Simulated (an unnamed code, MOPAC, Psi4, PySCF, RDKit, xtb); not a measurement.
Two geometries of SMILES [CH2]([GeH3])c1occc1 (C₅H₈GeO), singlet, relaxed at B3LYP-D3(BJ)/def2-SVP with one dihedral held; other torsions can differ between them too.

Structure A

```
15

Ge    -2.3986     0.0066     0.6041
C     -1.0462    -0.6392    -0.7011
C      0.3418    -0.2260    -0.3746
C      1.3631     0.3186    -1.1073
C      2.4594     0.5189    -0.2002
C      2.0240     0.0881     1.0185
O      0.7425    -0.3596     0.9247
H     -3.8054    -0.2790     0.0330
H     -2.2308     1.5239     0.8197
H     -2.2453    -0.7292     1.9476
H     -1.1405    -1.7392    -0.7358
H     -1.3127    -0.2615    -1.6987
H      1.3363     0.5456    -2.1707
H      3.4400     0.9301    -0.4299
H      2.4788     0.0364     2.0037
```

Structure B

```
15

Ge    -2.3898     0.0284     0.5961
C     -1.0620    -0.6108    -0.7392
C      0.3253    -0.2033    -0.3965
C      1.0010     0.9898    -0.4390
C      2.3215     0.7303     0.0616
C      2.3518    -0.5975     0.3752
O      1.1482    -1.1698     0.1010
H     -3.8092    -0.4420     0.2052
H     -2.3552     1.5701     0.6321
H     -2.0276    -0.5236     1.9892
H     -1.1202    -1.7072    -0.7952
H     -1.3595    -0.2073    -1.7193
H      0.6017     1.9405    -0.7856
H      3.1375     1.4413     0.1709
H      3.1152    -1.2568     0.7785
```

Question: Which is lower in energy at the level CCSD(T) on RHF/cc-pVDZ, cores with 3d frozen // B3LYP-D3(BJ)/def2-SVP in the unnamed code, and by how much?

Answer: A is lower, by 2.60 kJ/mol (dihedral Ge1–C2–C3–O7: 45° in A, 105° in B).

E(B) − E(A) in kJ/mol at the other levels, on the same two geometries: B3LYP/def2-TZVP // B3LYP-D3(BJ)/def2-SVP (Psi4) 0.28; B3LYP-D3(BJ)/def2-TZVP // B3LYP-D3(BJ)/def2-SVP (Psi4) 0.05; PBE/def2-TZVP // B3LYP-D3(BJ)/def2-SVP (Psi4) -0.32; PBE-D3(BJ)/def2-TZVP // B3LYP-D3(BJ)/def2-SVP (Psi4) -0.46; wB97X-D/def2-TZVP // B3LYP-D3(BJ)/def2-SVP (Psi4) 0.09; RHF/cc-pVDZ // B3LYP-D3(BJ)/def2-SVP (unnamed code) 3.07; MP2 on RHF/cc-pVDZ, cores with 3d frozen // B3LYP-D3(BJ)/def2-SVP (unnamed code) 2.06; CCSD on RHF/cc-pVDZ, cores with 3d frozen // B3LYP-D3(BJ)/def2-SVP (unnamed code) 2.78; RHF/cc-pVTZ // B3LYP-D3(BJ)/def2-SVP (unnamed code) 2.14; MP2 on RHF/cc-pVTZ, cores with 3d frozen // B3LYP-D3(BJ)/def2-SVP (unnamed code) 1.29; UFF // B3LYP-D3(BJ)/def2-SVP (RDKit) -4.26; AM1, restricted, heats of formation // B3LYP-D3(BJ)/def2-SVP (MOPAC) -4.65; PM7, restricted, heats of formation // B3LYP-D3(BJ)/def2-SVP (MOPAC) -2.61; GFN1-xTB // B3LYP-D3(BJ)/def2-SVP (xtb) 6.66; restricted B3LYP/6-31G*, spherical d, density fitting // B3LYP-D3(BJ)/def2-SVP (PySCF) 1.00; restricted BP86/6-31G*, spherical d, density fitting // B3LYP-D3(BJ)/def2-SVP (PySCF) 0.44; restricted B3LYP/3-21G, density fitting // B3LYP-D3(BJ)/def2-SVP (PySCF) 7.22; restricted Hartree-Fock/6-31G*, spherical d, density fitting // B3LYP-D3(BJ)/def2-SVP (PySCF) 2.00.
